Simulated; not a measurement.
Values are calculated unless marked as measured or tabulated.
Valence configurations of Ac (all share [Rn]). Code: a radial shooting solver on a logarithmic mesh with Libxc functionals. Model: scalar-relativistic Kohn-Sham, LDA (Slater exchange, Perdew-Wang correlation), spin-unpolarised, spherical densities, finite nucleus; Fermi nuclear charge, rms radius 5.6697 fm. Energies are relative to 6d1 7s2; eigenvalues in eV.

valence      E (eV)   e(5f)   e(6d)   e(7p)   e(7s)
6d1 7s2       0.000       -  -2.378       -  -4.081
6d1 7s1 7p1   2.913       -  -3.341  -1.847  -4.857
6d2 7s1       1.767       -  -1.975       -  -3.805
6d2 7p1       4.505       -  -2.887  -1.725       -
5f2 6d1       9.162  -0.315  -3.449       -       -
5f1 6d1 7p1   7.167  -0.062  -2.993  -1.971       -
5f2 7p1      10.226  -0.189       -  -2.303       -
6d3           3.643       -  -1.686       -       -
5f1 7s2       2.567  -0.160       -       -  -4.782
5f3          12.387  -0.392       -       -       -

NIST lists [Rn] 6d1 7s2 as the ground configuration; this level of theory agrees among the configurations tried. The energies are those of spherical spin-averaged densities, not of single terms.

Cost: 10 timed runs behind this took 0.15 to 2.5 s of wall time each (median 0.25 s), on one thread (processor not recorded).
